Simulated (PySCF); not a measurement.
Bonds: Hf1-C2, Hf1-C3, Hf1-C4, Hf1-N5, N5-Si6. C2 carries H7, H8, H9; C3 carries H10, H11, H12; C4 carries H13, H14, H15; N5 carries H16; Si6 carries H17, H18, H19.

Geometry: PBE0-D3(BJ)/def2-SVP; GIAO shifts from PySCF 2.14, gas phase, scalar relativity only through the core potential, averaged over equivalent atoms.

At wB97X-D/pcSseg-1 (def2-TZVP on Hf) (197 basis functions, 40 s wall time on 1 thread of an Arm Neoverse V1, shared host):
| atoms | δ (ppm) |
| --- | --- |
| C2/C3/C4 | 29.6 |
| N5 | 134.0 |
| Si6 | -68.0 |
| H17/H18/H19 | 4.77 |
| H16 | 3.78 |
| H7/H8/H9/H10/H11/H12/H13/H14/H15 | 0.49 |

Chemical shifts δ = σref − σ; TMS for 13C (σref 184.54) and 29Si (σref 352.93) and 1H (σref 31.38); 15N (σref 263.98) against NH3, all at this level.

**Question.** Predict the values at PBE0/pcSseg-1 (def2-TZVP on Hf) on the same geometry.

**Answer.** 
```tsv
atoms	δ at PBE0/pcSseg-1 (def2-TZVP on Hf)	change
C2/C3/C4	31.1	+1.5
N5	140.4	+6.4
Si6	-69.0	-1.0
H17/H18/H19	4.86	+0.09
H16	3.86	+0.08
H7/H8/H9/H10/H11/H12/H13/H14/H15	0.54	+0.05
```

Scale: 13C (σref 184.41) and 29Si (σref 351.99) and 1H (σref 31.27) vs TMS; 15N (σref 265.67) against NH3 (reference shieldings calculated alike).

The largest change is at N5 (nitrogen bonded to Hf, Si, H). Cost: 197 basis functions, 44 s wall time on 1 thread of an Arm Neoverse V1, shared host.

Hf is described by an effective core potential, so it has no shielding of its own here; spin–orbit effects on the atoms bonded to it, which can be large, are absent, and the values of these neighbours are rough. Experimental scales use liquid or dissolved standards, which lie at an offset from isolated NH3 (liquid NH3: subtract about 20 ppm).
